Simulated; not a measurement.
Values are calculated unless marked as measured or tabulated.
Np XI, 83 electrons, occupied as [Hg] 5f1 6p2. Level of theory: non-relativistic Kohn-Sham, LB94 model potential, spin-polarised, spherical densities, point nucleus; open shells are filled with parallel spins first (spin-orbit coupling, left out, can overturn this in heavy ions); relativity is left out, which matters for an element this heavy (a radial shooting solver on a logarithmic mesh with Libxc functionals).

Normalised radial functions P(r) = r R(r), r in bohr:

r	5p down	6s down	5f down
0.001703	0.0055	0.0586	0.0000
0.002272	0.0096	0.0739	0.0000
0.00303	0.0165	0.0913	0.0000
0.004042	0.0279	0.1096	0.0000
0.00539	0.0466	0.1264	0.0000
0.00719	0.0760	0.1370	0.0000
0.009589	0.1204	0.1344	0.0001
0.01279	0.1830	0.1096	0.0003
0.01706	0.2623	0.0541	0.0010
0.02275	0.3458	-0.0337	0.0028
0.03035	0.4008	-0.1376	0.0074
0.04047	0.3716	-0.2141	0.0190
0.05441	0.1903	-0.1952	0.0466
0.07258	-0.1377	-0.0369	0.1025
0.0968	-0.4755	0.1989	0.2029
0.1291	-0.5357	0.3117	0.3511
0.1722	-0.1063	0.1074	0.5099
0.2297	0.5694	-0.2946	0.5792
0.3063	0.7852	-0.4116	0.4341
0.4086	0.1067	0.0404	0.0236
0.5449	-0.9410	0.5780	-0.5339
0.7268	-1.3881	0.4180	-0.9763
0.9694	-1.0158	-0.4102	-1.0846
1.293	-0.4191	-1.0161	-0.8352
1.724	-0.0924	-0.8553	-0.4385
2.3	-0.0095	-0.3569	-0.1444
3.068	-0.0004	-0.0691	-0.0254
4.091	0.0000	-0.0051	-0.0019

5p down: eigenvalue -352.79 eV, 3 radial nodes at r = 0.0650, 0.180, 0.421 bohr, <r> = 0.764 bohr, 90 % of the charge inside 1.08 bohr. 6s down: eigenvalue -168.82 eV, 5 radial nodes at r = 0.0206, 0.0761, 0.186, 0.401, 0.851 bohr, <r> = 1.44 bohr, 90 % of the charge inside 2.00 bohr. 5f down (empty): eigenvalue -156.43 eV, 1 radial node at r = 0.414 bohr, <r> = 1.03 bohr, 90 % of the charge inside 1.54 bohr.

Cost: the run behind this took 0.51 s of wall time on one thread (processor not recorded).
